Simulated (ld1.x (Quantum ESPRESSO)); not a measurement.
# Building the ultrasoft potential for curium (PBE, scalar-relativistic).

The input file (ld1.x (Quantum ESPRESSO) 7.5):

```
&input
   title='Cm', zed=96., rel=1, dft='PBE', iswitch=3,
   config='[Rn] 5f7 6d1 7s1 7p0',
   nld=4, rlderiv=4.90, eminld=-7.0, emaxld=5.0, deld=0.02
 /
 &inputp
   pseudotype=3, tm=.true., lloc=-1, rcloc=3.55,
   nlcc=.true., rcore=1.30,
   which_augfun='PSQ', rmatch_augfun=1.20,
   file_pseudopw='Cm.UPF', file_wfcaegen='ae.wfc', file_wfcncgen='nc.wfc', file_beta='beta', file_chi='chi', file_wfcusgen='us.wfc'
 /
8
6S  1  0   2.00   0.00  1.70  2.15  0.0
7S  2  0   1.00   0.00  1.70  2.15  0.0
6P  2  1   6.00   0.00  2.15  2.65  0.0
7P  3  1   0.00   0.00  2.15  2.65  0.0
6D  3  2   1.00   0.00  3.90  4.50  0.0
6D  3  2   0.00   1.30  3.90  4.50  0.0
5F  4  3   7.00   0.00  1.05  1.25  0.0
5F  4  3   0.00   3.20  1.05  1.25  0.0
 &test
   configts(1)='5f7 6s2 6p6 6d1 7s1 7p0'
 /
```

Command:

```bash
ld1.x < Cm.in > Cm.out
```

Resulting log (shortened: banner, matrices, multipoles, cross overlaps and the repeated all-electron block are left out):

```
Program LD1 v.7.5
     --------------------------- All-electron run ----------------------------

     Cm
     scalar relativistic calculation

     atomic number is 96.00
     dft =PBE   lsd =0 sic =0 latt =0  beta=0.20 tr2=1.0E-14
     Exchange-correlation= PBE
                           (   1   4   3   4   0   0   0)
     mesh =1295 r(mesh) = 100.54967 a.u. xmin = -7.00 dx = 0.01250
     1 Ry =  13.60569312 eV, c = 137.03599908

     n l     nl                  e(Ry)          e(Ha)          e(eV)
     1 0     1S 1( 2.00)     -9480.7593     -4740.3797   -128992.3020
     2 0     2S 1( 2.00)     -1802.6639      -901.3319    -24526.4912
     2 1     2P 1( 6.00)     -1472.2458      -736.1229    -20030.9243
     3 0     3S 1( 2.00)      -461.9097      -230.9549     -6284.6020
     3 1     3P 1( 6.00)      -371.2066      -185.6033     -5050.5225
     4 0     4S 1( 2.00)      -121.1818       -60.5909     -1648.7630
     4 1     4P 1( 6.00)       -91.6353       -45.8177     -1246.7622
     3 2     3D 1(10.00)      -298.1370      -149.0685     -4056.3612
     5 0     5S 1( 2.00)       -27.9839       -13.9919      -380.7398
     5 1     5P 1( 6.00)       -18.6620        -9.3310      -253.9096
     4 2     4D 1(10.00)       -63.8446       -31.9223      -868.6503
     6 0     6S 1( 2.00)        -4.5927        -2.2964       -62.4870
     5 2     5D 1(10.00)        -9.3682        -4.6841      -127.4613
     4 3     4F 1(14.00)       -35.0391       -17.5195      -476.7307
     6 1     6P 1( 6.00)        -2.3797        -1.1898       -32.3772
     5 3     5F 1( 7.00)        -0.9712        -0.4856       -13.2136
     6 2     6D 1( 1.00)        -0.5755        -0.2877        -7.8300
     7 0     7S 1( 1.00)        -0.7266        -0.3633        -9.8866
     7 1     7P 1( 0.00)        -0.4027        -0.2013        -5.4788

     final scf error:  2.8E-15 reached in  27 iterations

     Etot =  -62450.792676 Ry,  -31225.396338 Ha, -849686.320443 eV

     Ekin =   75031.212097 Ry,   37515.606048 Ha, 1020851.646435 eV
     Encl = -159481.365741 Ry,  -79740.682871 Ha,-2169854.521109 eV
     Eh   =   23019.055273 Ry,   11509.527637 Ha,  313190.202029 eV
     Exc  =   -1019.694305 Ry,    -509.847153 Ha,  -13873.647798 eV

     normalization and overlap integrals

     s(1S/1S) =  1.000000  <r> =   0.0128  <r2> =    0.0002  r(max) =   0.0075
     s(2S/2S) =  1.000000  <r> =   0.0536  <r2> =    0.0034  r(max) =   0.0450
     s(2P/2P) =  1.000000  <r> =   0.0506  <r2> =    0.0031  r(max) =   0.0392
     s(3S/3S) =  1.000000  <r> =   0.1385  <r2> =    0.0220  r(max) =   0.1285
     s(3P/3P) =  1.000000  <r> =   0.1439  <r2> =    0.0240  r(max) =   0.1318
     s(4S/4S) =  1.000000  <r> =   0.2986  <r2> =    0.1006  r(max) =   0.2860
     s(4P/4P) =  1.000000  <r> =   0.3237  <r2> =    0.1189  r(max) =   0.3082
     s(3D/3D) =  1.000000  <r> =   0.1312  <r2> =    0.0201  r(max) =   0.1079
     s(5S/5S) =  1.000000  <r> =   0.6128  <r2> =    0.4196  r(max) =   0.5831
     s(5P/5P) =  1.000000  <r> =   0.6923  <r2> =    0.5377  r(max) =   0.6526
     s(4D/4D) =  1.000000  <r> =   0.3351  <r2> =    0.1291  r(max) =   0.3082
     s(6S/6S) =  1.000000  <r> =   1.3434  <r2> =    2.0162  r(max) =   1.2345
     s(5D/5D) =  1.000000  <r> =   0.8043  <r2> =    0.7343  r(max) =   0.7303
     s(4F/4F) =  1.000000  <r> =   0.3275  <r2> =    0.1250  r(max) =   0.2653
     s(6P/6P) =  1.000000  <r> =   1.6781  <r2> =    3.1714  r(max) =   1.4891
     s(5F/5F) =  1.000000  <r> =   1.2247  <r2> =    1.8463  r(max) =   0.9145
     s(6D/6D) =  1.000000  <r> =   2.8262  <r2> =    9.3841  r(max) =   2.1938
     s(7S/7S) =  1.000000  <r> =   3.5408  <r2> =   14.0599  r(max) =   3.1132
     s(7P/7P) =  1.000000  <r> =   4.8611  <r2> =   26.5112  r(max) =   4.2552

     ------------------------ End of All-electron run ------------------------

     --------------------- Generating US pseudopotential ---------------------

      Generating local potential from pseudized AE potential:
      Matching radius rcloc =   3.5500

      Local pseudo, rcloc= 3.528 Estimated cut-off energy=     1.87 Ry

      Computing core charge for nlcc:

       r > 1.31 : true rho core
       r < 1.31 : rho core = a sin(br)/r    a=   6.46  b=   2.12

      Integrated core pseudo-charge :   4.80
      Wfc-us  6S rcutus= 2.140  Estimated cut-off energy=    12.19 Ry
      Wfc-us  7S rcutus= 2.140  Estimated cut-off energy=    24.41 Ry
      Wfc-us  6P rcutus= 2.680  Estimated cut-off energy=    12.02 Ry
      Wfc-us  7P rcutus= 2.680  Estimated cut-off energy=    22.28 Ry
      Wfc-us  6D rcutus= 4.530  Estimated cut-off energy=     5.85 Ry
      Wfc-us  6D rcutus= 4.530  Estimated cut-off energy=     7.17 Ry
      Wfc-us  5F rcutus= 1.234  Estimated cut-off energy=   102.48 Ry
      Wfc-us  5F rcutus= 1.234  Estimated cut-off energy=   130.77 Ry

     Q pseudized with Bessel functions
     Expected ecutrho=     423.0411 due to l1=  3   l2=  3

     ------------------- End of pseudopotential generation -------------------

     Computing logarithmic derivative in   4.91318
     Computing logarithmic derivative in   4.91318
     Computing the partial wave expansion
     R is outside the sphere for l=    0 j= 0.00
     R is outside the sphere for l=    0 j= 0.00
     R is outside the sphere for l=    1 j= 0.00
     R is outside the sphere for l=    1 j= 0.00
     R is outside the sphere for l=    2 j= 0.00
     R is outside the sphere for l=    2 j= 0.00
     R is outside the sphere for l=    3 j= 0.00
     R is outside the sphere for l=    3 j= 0.00

     ---------------------- Testing the pseudopotential ----------------------

     Cm
     scalar relativistic calculation

     atomic number is 96.00   valence charge is 18.00
     dft =PBE   lsd =0 sic =0 latt =0  beta=0.20 tr2=1.0E-14
     mesh =1295 r(mesh) = 100.54967 xmin = -7.00 dx = 0.01250

     n l     nl             e AE (Ry)        e PS (Ry)    De AE-PS (Ry)
     4 3     5F   1( 7.00)       -0.97118       -0.97116       -0.00003
     1 0     6S   1( 2.00)       -4.59271       -4.59269       -0.00002
     2 1     6P   1( 6.00)       -2.37968       -2.37966       -0.00002
     3 2     6D   1( 1.00)       -0.57550       -0.57549       -0.00001
     2 0     7S   1( 1.00)       -0.72665       -0.72664       -0.00000
     3 1     7P   1( 0.00)       -0.40269       -0.40269       -0.00000

     eps = 2.9E-15  iter =  4

     Etot =  -62450.792676 Ry,  -31225.396338 Ha, -849686.320443 eV
     Etotps =  -199.256491 Ry,     -99.628246 Ha,   -2711.022670 eV

     Ekin =     102.999631 Ry,      51.499816 Ha,    1401.381374 eV
     Encl =    -349.008992 Ry,    -174.504496 Ha,   -4748.509237 eV
     Ehrt =     165.798594 Ry,      82.899297 Ha,    2255.804786 eV
     Ecxc =     -29.658865 Ry,     -14.829433 Ha,    -403.529416 eV
     (Ecc =      -6.217468 Ry,      -3.108734 Ha,     -84.592962 eV)
     Epseu=     -89.386859 Ry,     -44.693430 Ha,   -1216.170177 eV

     ---------------------- End of pseudopotential test ----------------------
```

Generation and configuration tests took about 2.4 s on one core of a shared server CPU.
